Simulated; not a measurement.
Reactions of `C[CH2][Zn][CH3]`.

Program: an electronic-structure code. Geometries: PBE0-D4/def2-TZVP. ΔE: electronic, gas phase. CBS: MP2 limit from def2 TZ/QZ plus the TZ coupled-cluster correction, frozen cores. This one scheme is used for every species. Functionals use def2-TZVPP. def2 core potentials past Kr. For In outer-core shells are correlated without core-valence functions, which leaves a few kJ/mol of doubt a bond. Scalar relativity is left out up to krypton. Each species was taken in one conformer, which may not be the lowest.

| reaction | PBE-D4 (kJ/mol) | ωB97X-V (kJ/mol) | B2PLYP (kJ/mol) | ωB97M-V (kJ/mol) | CCSD(T)/CBS(def2) (kJ/mol) |
| --- | --- | --- | --- | --- | --- |
| `C[CH2][Zn][CH3]` + HCl → `[CH3][Zn][CH2]Cl` + CH₄ | -1 | 0 | -1 | 0 | 2 |
| `C[CH2][Zn][CH3]` + H₂ → `C[CH2][ZnH]` + CH₄ | -37 | -44 | -43 | -42 | -36 |
| `C[CH2][Zn][CH3]` + H–F → `[CH3][Zn][F]` + `CC` | -118 | -130 | -130 | -124 | -122 |
| `C[CH2][Zn][CH3]` + `[NH2][In]([OH])[SH]` → `C[O][In]([NH2])[SH]` + `C[CH2][ZnH]` | 86 | 82 | 89 | 87 | 93 |
| `C[CH2][Zn][CH3]` + H–F → `C[CH2][Zn][F]` + CH₄ | -111 | -119 | -119 | -113 | -112 |
| `C[CH2][Zn][CH3]` + BH₃ → `[BH2][Zn][CH2]C` + CH₄ | -5 | 0 | 2 | 0 | 2 |
| `C[CH2][Zn][CH3]` + H₂S → `[CH3][Zn][CH2]S` + CH₄ | -14 | -10 | -11 | -11 | -11 |
| `C[CH2][Zn][CH3]` + `[OH][Al]([OH])[SiH3]` → `C[O][Al]([OH])[SiH3]` + `C[CH2][ZnH]` | 84 | 79 | 86 | 84 | 92 |
| `C[CH2][Zn][CH3]` + PH₃ → `[CH3][Zn][PH2]` + `CC` | -88 | -86 | -86 | -86 | -87 |
| `C[CH2][Zn][CH3]` + NH₃ → `C[CH2][Zn][NH2]` + CH₄ | -38 | -41 | -43 | -38 | -41 |

Largest T1 diagnostic: 0.016, for `[CH3][Zn][F]`.

Wall-clock times of runs on species here (2 to 12 atoms): CCSD(T)/def2-TZVPP single point (13 runs), 0.1 s to 6.9 min each on 2 to 4 threads; PBE0-D4/def2-TZVP vibrational analysis (19 runs), 0.15 s to 6.7 min each on 2 to 4 threads, plus one NVIDIA H100 GPU for one of the runs. They ran on various AMD EPYC, Arm Neoverse and Intel Xeon processors (where recorded). Some hosts and some GPUs were shared, and the program was a development build.
